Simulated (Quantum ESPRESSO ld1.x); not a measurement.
Results of a calculation; reference values are marked as such.
Ga18+, 13 electrons, occupied as [Ne] 3s2 3p1. Code: ld1.x of Quantum ESPRESSO 7.5. Model: scalar-relativistic Kohn-Sham, LDA (Slater exchange, Perdew-Wang correlation), spin-polarised, spherical densities, point nucleus; open shells are filled with parallel spins first.

Normalised radial functions P(r) = r R(r), r in bohr:

r	3s up	3s down	3p up
0.001825	0.0954	0.0953	0.0018
0.00232	0.1187	0.1185	0.0027
0.00295	0.1469	0.1467	0.0043
0.00378	0.1821	0.1818	0.0068
0.004806	0.2225	0.2221	0.0105
0.006109	0.2692	0.2688	0.0164
0.007766	0.3218	0.3213	0.0254
0.009873	0.3784	0.3778	0.0392
0.01265	0.4372	0.4365	0.0609
0.01608	0.4878	0.4870	0.0924
0.02045	0.5221	0.5212	0.1383
0.02599	0.5259	0.5250	0.2035
0.03304	0.4813	0.4805	0.2925
0.04234	0.3643	0.3636	0.4126
0.05383	0.1678	0.1674	0.5530
0.06843	-0.1091	-0.1091	0.7039
0.08699	-0.4352	-0.4346	0.8348
0.1106	-0.7374	-0.7363	0.8949
0.1417	-0.9035	-0.9018	0.8118
0.1801	-0.7939	-0.7919	0.5272
0.229	-0.3484	-0.3463	0.0256
0.2911	0.3636	0.3653	-0.6154
0.3701	1.0988	1.0988	-1.2078
0.4705	1.5281	1.5260	-1.5144
0.6029	1.4394	1.4383	-1.3852
0.7664	0.9593	0.9612	-0.9318
0.9743	0.4394	0.4427	-0.4426
1.239	0.1292	0.1312	-0.1383
1.575	0.0221	0.0227	-0.0258
2.018	0.0018	0.0018	-0.0023
2.565	0.0001	0.0001	-0.0001
3.261	0.0000	0.0000	0.0000

3s up: eigenvalue -707.37 eV, 2 radial nodes at r = 0.0627, 0.259 bohr, <r> = 0.546 bohr, 90 % of the charge inside 0.792 bohr. 3s down: eigenvalue -702.71 eV, 2 radial nodes at r = 0.0627, 0.259 bohr, <r> = 0.546 bohr, 90 % of the charge inside 0.793 bohr. 3p up: eigenvalue -658.51 eV, 1 radial node at r = 0.231 bohr, <r> = 0.535 bohr, 90 % of the charge inside 0.791 bohr.

The run behind this needed 0.66 s of wall time on one thread (processor not recorded).
